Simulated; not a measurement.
A set of 12 reactions (group exchange), with CCSD(T)/CBS values in kJ/mol:

```json
{"reaction": "`C=CCN(CC)CC` + `O=CO` → `C=CCC(=O)O` + `CCNCC`", "ΔE": "-43.7"}
{"reaction": "`C[N](C)[Sn][OH]` + `CN(C)C` → `C[N](C)[Sn][N](C)C` + CH₃OH", "ΔE": "78.7"}
{"reaction": "`[F][AlH][SiH2][SiH2][AlH2]` + SiH₄ → `[AlH2][SiH2][SiH2][SiH3]` + `[F][AlH2]`", "ΔE": "54.1"}
{"reaction": "`[CH3][AlH][Cl]` + `C/C(F)=C(\\F)C(F)(F)F` → `[CH3][Al]([CH3])[Cl]` + `F/C=C(\\F)C(F)(F)F`", "ΔE": "-30.0"}
{"reaction": "`C=CCC(F)Cl` + CH₄ → `CC(F)Cl` + `C=CC`", "ΔE": "3.8"}
{"reaction": "`CB(F)C(N)F` + `CCl` → `CB(F)CCl` + `NCF`", "ΔE": "-17.9"}
{"reaction": "`C[CH2][Zn][CH3]` + BH₃ → `[BH2][Zn][CH2]C` + CH₄", "ΔE": "1.9"}
{"reaction": "`BNC(O)F` + `C[NH][AlH2]` → `B[NH][AlH2]` + `CNC(O)F`", "ΔE": "1.7"}
{"reaction": "`[OH][Al]([SiH3])[Cl]` + `OC#CO` → `[OH][Al]([OH])[Cl]` + `OC#C[SiH3]`", "ΔE": "-286.0"}
{"reaction": "`N[CH]([SiH3])[GeH3]` + `O=CS[SiH3]` → `O=C([SiH3])S[SiH3]` + `N[CH2][GeH3]`", "ΔE": "6.4"}
{"reaction": "`[Cl][GeH]([Cl])[SeH]` + `COC(F)CCl` → `COC(F)[SeH]` + `Cl[CH2][GeH]([Cl])[Cl]`", "ΔE": "108.0"}
{"reaction": "`B[CH2][GeH2][F]` + `C=CCC(F)Cl` → `BCC(F)Cl` + `C=C[CH2][GeH2][F]`", "ΔE": "17.3"}
```

Gas-phase electronic energies from the program, PBE0-D4/def2-TZVP geometries. CBS: MP2 limit from def2 TZ/QZ plus the TZ coupled-cluster correction, frozen cores. This one scheme is used for every species. Double bonds are as drawn, so ΔE can hold a change between cis and trans. DFT in def2-TZVPP. B3LYP here is the variant with VWN-RPA as its local correlation; programs differ in this. Elements past krypton have def2 core potentials. For Ge, Se, Sn outer-core shells are correlated without core-valence functions, which leaves a few kJ/mol of doubt a bond. Scalar relativity is left out up to krypton. Each species was taken in one conformer, which may not be the lowest. Close contacts that the SMILES don't draw, and that count in the energies: Al···F 1.96 Å in `[F][AlH][SiH2][SiH2][AlH2]`; H···Al 2.01 Å in `[AlH2][SiH2][SiH2][SiH3]`.

**Question.** Give the mean, mean absolute and largest difference (level minus CCSD(T)/CBS, kJ/mol) for: PBE-D4, B3LYP-D4, PBE, B3LYP, HF/def2-TZVPP, MP2/def2-TZVPP, SCS-MP2/def2-TZVPP, CCSD(T)/def2-TZVPP, HF/def2-QZVPP, MP2/def2-QZVPP, SCS-MP2/def2-QZVPP, HF/CBS(def2), MP2/CBS(def2), CCSD/CBS(def2). (Best estimate.)

**Answer.** The program gave:
| level | mean | mean absolute | largest |
| --- | --- | --- | --- |
| PBE-D4 | 2.1 | 6.7 | 42.0 |
| B3LYP-D4 | 0.6 | 3.3 | 14.5 |
| PBE | 1.5 | 7.7 | 42.4 |
| B3LYP | -0.2 | 5.6 | 15.2 |
| HF/def2-TZVPP | -0.6 | 7.3 | -20.2 |
| MP2/def2-TZVPP | -0.3 | 3.8 | -16.6 |
| SCS-MP2/def2-TZVPP | -0.4 | 2.6 | -12.9 |
| CCSD(T)/def2-TZVPP | 0.5 | 1.3 | 3.1 |
| HF/def2-QZVPP | -0.7 | 7.5 | -20.3 |
| MP2/def2-QZVPP | -0.6 | 3.8 | -19.0 |
| SCS-MP2/def2-QZVPP | -0.8 | 2.3 | -15.4 |
| HF/CBS(def2) | -0.7 | 7.6 | -20.4 |
| MP2/CBS(def2) | -0.7 | 3.9 | -19.7 |
| CCSD/CBS(def2) | -0.2 | 1.4 | -3.9 |

The largest T1 diagnostic in the set is 0.017, for `C[N](C)[Sn][OH]` (customary mark 0.02).

CCSD(T)/CBS is a level of theory with its own doubt, and the functionals carry their triple-zeta basis error, so these figures describe this set and don't rank the functionals.

Wall times of runs on species here (4 to 23 atoms): PBE-D4/def2-TZVPP single point (46 runs), 0.3 to 8 s each on 2 to 8 threads, plus one NVIDIA H100 GPU for 3 of the runs; PBE0-D4/def2-TZVPP single point (46 runs), 0.25 to 11 s each on 2 to 8 threads, plus one NVIDIA H100 GPU for 3 of the runs; CCSD(T)/def2-QZVPP single point (8 runs), 4.2 s to 8 min each on 2 to 4 threads, plus one NVIDIA H100 GPU for one of the runs; MP2/def2-QZVPP single point (36 runs), 6 to 47 s each on 2 to 8 threads, plus one NVIDIA H100 GPU for 3 of the runs; CCSD(T)/def2-TZVPP single point (44 runs), 0.55 s to 18 min each on 2 to 8 threads, plus one NVIDIA H100 GPU for 4 of the runs; PBE0-D4/def2-TZVP vibrational analysis (33 runs), 1.7 s to 4.2 min each on 2 to 8 threads, plus one NVIDIA H100 GPU for 2 of the runs. They ran on various AMD EPYC, Arm Neoverse and Intel Xeon processors (where recorded). Some hosts and some GPUs were shared with other jobs. The program was a development build.
